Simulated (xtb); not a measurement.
xtb input:

```bash
xtb mol.xyz --gfn 2 --ohess tight --chrg -1 --uhf 0
```
mol.xyz:
```
4

B     -0.02413051     0.06873444    -0.01107062
Cl    -1.62912776    -0.24474927    -0.48345857
F      0.38230646     1.33511435    -0.02954746
S      1.16423829    -1.14269629     0.50126969
```

### Question
Predict the final energy.

### Answer
-14.11619 Eh (GFN2-xTB).
